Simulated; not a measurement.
All-electron atom: In V in [Kr] 4d9.

Method: Dirac Kohn-Sham, exchange-only B88, spin-unpolarised, spherical densities, point nucleus; open shells are shared between the two j in proportion to 2j + 1; computed with a radial shooting solver on a logarithmic mesh with Libxc functionals.

Energy parts (hartree):
| part | energy |
|---|---|
| total | -5877.46327 |
| kinetic | 6178.58807 |
| electron-nucleus | -14187.32183 |
| Hartree | 2287.99492 |
| exchange | -156.72444 |

Orbitals (lengths in bohr, moments of r in powers of bohr; r(max) is where P^2 peaks):
orbital,occ.,eigenvalue (hartree),r(max),<r>
1s1/2,2,-1021.248,0.01921,0.02971
2s1/2,2,-154.3696,0.1087,0.1281
2p1/2,2,-144.0894,0.08382,0.1084
2p3/2,4,-136.3356,0.08826,0.1137
3s1/2,2,-30.70570,0.3157,0.3484
3p1/2,2,-26.55744,0.3020,0.3394
3p3/2,4,-25.15669,0.3122,0.3505
3d3/2,4,-17.81702,0.2564,0.3222
3d5/2,6,-17.52992,0.2593,0.3257
4s1/2,2,-6.11087,0.7686,0.8435
4p1/2,2,-4.74752,0.7970,0.8929
4p3/2,4,-4.49769,0.8214,0.9217
4d3/2,3.6,-2.36274,0.9129,1.105
4d5/2,5.4,-2.32789,0.9222,1.117

The highest occupied level is 4d5/2 at -63.345 eV. The density falls to 0.001 e/bohr^3 at r = 2.83 bohr.

Time and hardware: the calculation behind this took 0.13 s (wall time) on one thread (processor not recorded).
